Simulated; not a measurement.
Results of a calculation; reference values are marked as such.
Coulomb parameter of the 6d shell of neutral lawrencium in the model configuration [Rn] 5f14 6d0.5 7s1.5 7p1, as a second difference U = [E(n + 0.5) + E(n - 0.5) - 2 E(n)] / (0.5)^2 with all orbitals relaxed. "Bare": the charge of the atom changes with n. "Screened": the 7s shell takes up the change at fixed total charge, which measures U(6d,6d) + U(7s,7s) - 2 U(6d,7s). Level of theory: scalar-relativistic Kohn-Sham, PBEsol, spin-unpolarised, spherical densities, finite nucleus; Fermi nuclear charge, rms radius 5.95 fm (estimated from 0.836 A^(1/3) + 0.57 fm) (a radial shooting solver on a logarithmic mesh with Libxc functionals).

case,configuration,E - E(n) (eV)
start,[Rn] 5f14 6d0.5 7s1.5 7p1,0.000
bare +0.5,[Rn] 5f14 6d1 7s1.5 7p1,-0.717
bare -0.5,[Rn] 5f14 7s1.5 7p1,2.207
screened +0.5,[Rn] 5f14 6d1 7s1 7p1,1.824
screened -0.5,[Rn] 5f14 7s2 7p1,-1.795

U(bare) = 5.958 eV, U(screened by 7s) = 0.116 eV, against the Slater integral F0(6d,6d) = 8.507 eV with frozen orbitals. The step up makes a negative ion, whose loosely bound charge lowers the bare value.

Cost: 5 timed runs behind this took 0.15 to 0.17 s of wall time each (median 0.16 s), on one thread (processor not recorded).
